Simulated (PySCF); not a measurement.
C₃H₇BN₂, SMILES C1=CCNB1N.

Geometry: ωB97X-D3(BJ)/def2-SVP. The structure was generated by enumeration, and PubChem lists no compound with its InChIKey, so it may never have been made. One conformer was computed; it need not be the lowest.

Two levels are set side by side: TDA-PBE/def2-SVPD (PySCF) and TDA-M06-2X/def2-SVPD (PySCF). Vertical, same geometry. The lowest singlet is HOMO→LUMO 96 % with PBE and HOMO→LUMO 92 % with the other functional; states are paired by order. Differences are taken from unrounded values.

```csv
quantity,TDA-PBE
lowest singlet excitation (eV),4.78
lowest triplet excitation (TDA) (eV),4.18
first bright state (f over 0.05) (eV),4.78
its oscillator strength,0.06
```

### Question
These are the TDA-PBE values. What does TDA-M06-2X give? (Estimate from the structure and the level; the computed values follow.)

### Answer

| quantity | TDA-M06-2X | TDA-PBE minus TDA-M06-2X |
|---|---|---|
| lowest singlet excitation (eV) | 5.86 | -1.07 |
| lowest triplet excitation (TDA) (eV) | 4.53 | -0.35 |
| first bright state (f over 0.05) (eV) | 6.21 | -1.43 |
| its oscillator strength | 0.08 | -0.02 |

A lower first singlet is the usual sign of a functional without exact exchange. Differences between two approximate levels are no errors against the true value.

Rough cost on one machine, each run with all the roots and properties that it gave: TDA-M06-2X against TDA-PBE about 10 times.
